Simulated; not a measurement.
An input meant for the cluster B8C (charge 0, singlet; atoms displaced at random, 0.08 Å in each coordinate).

```yaml
crystal:
  periodic: [false, false, false]
  atoms:
    - {symbol: C, position_ang: [-3.502993, -1.476011, 0.270437]}
    - {symbol: B, position_ang: [-2.291510, 3.980935, 0.047703]}
    - {symbol: B, position_ang: [-0.009282, 0.077104, 0.111686]}
    - {symbol: B, position_ang: [1.154821, 4.092147, 0.127937]}
    - {symbol: B, position_ang: [3.811527, 2.012115, -0.234085]}
    - {symbol: B, position_ang: [-4.061344, 0.950511, -0.057673]}
    - {symbol: B, position_ang: [-1.397567, -4.247427, 0.504147]}
    - {symbol: B, position_ang: [2.325787, -4.039314, -0.016073]}
    - {symbol: B, position_ang: [4.095856, -1.028971, -0.017929]}
basis:
  gaussian: {orbitals: STO-3G, fitting: {mean_field: def2-universal-jkfit}}
magnetization: {spin_polarized: true, initial_magnetization: 0}
hamiltonian: {xc: {name: B97M-V}}
scf: {omitted_lower_state_checks: [starts]}
output: {forces: true}
```

```sh
$ dft run in.yaml --threads 2 --pin off --events-out ev --progress --plain --max-ram 32768MiB --backend cpu
```

It prints (some lines left out):

```
Functional definition: B97M-V
675 factors; integrals over basis functions are off by at most 3.8e-3 eV
mean field evaluation 1: about -6234.7021 eV, gradient 5.6e1 eV
mean field evaluation 2: about -5772.1051 eV, gradient 3.8e1 eV
mean field evaluation 4: about -5397.4196 eV, gradient 8.3e1 eV
mean field evaluation 8: about -6301.0357 eV, gradient 2.9e0 eV
mean field evaluation 16: about -6301.7578 eV, gradient 4.8e-1 eV
mean field evaluation 32: about -6305.7045 eV, gradient 9.4e-3 eV
mean field -6305.70457263 eV, -231.7303688842 hartree, gradient 1.2e-7 eV, S^2 4.582191; 0 other end points of the search recorded, 0 dependent functions left out
reference -6305.70463847 eV, -231.7303713036 hartree; 23, 23 occupied and 22, 22 virtual orbitals, 675 factors
Total energy: -6305.70463847 eV, -231.7303713036 hartree
Atom 0 at    -3.502993    -1.476011     0.270437 Å, force    -0.464355     3.029050    -0.423350 eV/Å
Atom 1 at    -2.291510     3.980935     0.047703 Å, force     0.483412    -0.396898     0.001435 eV/Å
Atom 2 at    -0.009282     0.077104     0.111686 Å, force    -0.097500     0.036167    -0.000442 eV/Å
Atom 3 at     1.154821     4.092147     0.127937 Å, force    -0.025170    -0.569257    -0.095870 eV/Å
Atom 4 at     3.811527     2.012115    -0.234085 Å, force    -0.524134    -0.754489     0.168206 eV/Å
Atom 5 at    -4.061344     0.950511    -0.057673 Å, force     1.001748    -2.889861     0.453138 eV/Å
Atom 6 at    -1.397567    -4.247427     0.504147 Å, force     0.294735     0.310536    -0.084538 eV/Å
Atom 7 at     2.325787    -4.039314    -0.016073 Å, force    -0.093656     0.570786     0.058259 eV/Å
Atom 8 at     4.095856    -1.028971    -0.017929 Å, force    -0.575080     0.663968    -0.076838 eV/Å
Dipole moment:     0.384553     0.449600    -0.029685 e Å
Checks for a lower state left out: starts
```

Q: Something in this input is off. What?

A: The geometry is stretched to more than twice its size. Self-consistency was reached. The result belongs to that input, not to the species as meant. The unrestricted singlet has broken spin symmetry (⟨S²⟩ up to 4.58).

Timing: the calculation behind this (9 atoms in its input) took 15 s (wall time) on 2 threads of AMD EPYC 7R13. The host was shared, so the time is rough. The program was a development build.
